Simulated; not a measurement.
Program: an electronic-structure code. Geometries: PBE0-D4/def2-TZVP. ΔE: electronic, gas phase. CCSD(T)/CBS adds triple-zeta CCSD(T) − MP2 to the extrapolated MP2 energy (def2 sets, frozen cores). This one scheme is used for every species. Functionals use def2-TZVPP. B3LYP here is the variant with VWN-RPA as its local correlation; programs differ in this. One conformer a species, not always the lowest.

Consider the ligand exchange at the Si–N bond: `N[SiH2]C(O)(F)F` + HCl → `OC(F)(F)[SiH2]Cl` + NH₃.

**Question.** Is it downhill or uphill in electronic energy at CCSD(T)/CBS, and by how much? (An estimate is asked.)

**Answer.** Computed: Downhill: ΔE = -37.0 kJ/mol.

**Question.** What do these levels give: PBE-D4, r2SCAN-D4, B3LYP, HF/def2-QZVPP, MP2/def2-QZVPP, HF/CBS(def2)? (An estimate is asked.)

**Answer.** The calculation gave: PBE-D4 -41.2, r2SCAN-D4 -40.0, B3LYP -36.0, HF/def2-QZVPP -35.1, MP2/def2-QZVPP -38.6, HF/CBS(def2) -35.1 kJ/mol.

Largest T1 diagnostic among the species: 0.012.

Wall-clock times of runs on species here: CCSD(T)/def2-TZVPP single point (4 runs), 0.25 s to 5.4 min each. They ran on 2 to 4 threads of various AMD EPYC and Arm Neoverse processors (where recorded). Some shared hosts; development build.
